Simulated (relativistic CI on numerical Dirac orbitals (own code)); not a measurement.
**Sensitivity of the levels of Fl¹⁰¹⁺ to α and to the nuclear radius**

Method of calculation: Dirac-Coulomb-Breit CI, separate exchange-only KLI orbitals for each configuration, derivatives by finite differences, unscaled Slater integrals, QED left out (own radial code, finite nucleus).

Configuration list (outside the closed core [Ne]): 3s2 3p, 3s2 3d, 3s 3p2, 3p3, 3s 3p 3d, 3p 3d2, 3s 3d2, 3p2 3d. Levels of other configurations are missing.

With x = (α/α₀)² − 1 an excitation energy changes as ω = ω₀ + qx; K = 2q/ω₀ is the relative enhancement. Terms are leading LS components, so labels can repeat. The field-shift factor is F = δν/δ⟨r²⟩ for the transition from the lowest level.

Lowest level 3s2 3p 2P°_1/2.

| Level | ω₀ (cm⁻¹) | q (cm⁻¹) | K | F (GHz/fm²) |
| --- | --- | --- | --- | --- |
| 3s 3p2 4P_1/2 | 2824398 | -298000 | -0.211 | -342000 |
| 3s2 3p 2P°_3/2 | 27111383 | 4.976e+07 | 3.67 | -112000 |
| 3s 3p2 4P_3/2 | 29435694 | 4.931e+07 | 3.35 | -442000 |
| 3s 3p2 2D_5/2 | 29704364 | 4.928e+07 | 3.32 | -450000 |
| 3s2 3d 2D_3/2 | 29878329 | 4.953e+07 | 3.32 | -326000 |
| 3s 3p2 2P_1/2 | 30139188 | 4.931e+07 | 3.27 | -450000 |
| 3s2 3d 2D_3/2 | 30574431 | 4.984e+07 | 3.26 | -243000 |
| 3s 3p 3d 4F°_3/2 | 32377854 | 4.946e+07 | 3.06 | -464000 |
| 3s 3p 3d 2F°_5/2 | 32671296 | 4.954e+07 | 3.03 | -449000 |
| 3p3 2P°_3/2 | 32756216 | 4.925e+07 | 3.01 | -655000 |
| 3s 3p 3d 4D°_1/2 | 33126461 | 4.976e+07 | 3 | -449000 |
| 3s 3p 3d 2P°_3/2 | 33370899 | 4.958e+07 | 2.97 | -565000 |
| 3s2 3d 2D_5/2 | 35091567 | 5.525e+07 | 3.15 | -110000 |

At this charge energies of transitions that change n are usually good to better than 1 %, and those within a shell (Δn = 0) to a few per cent.
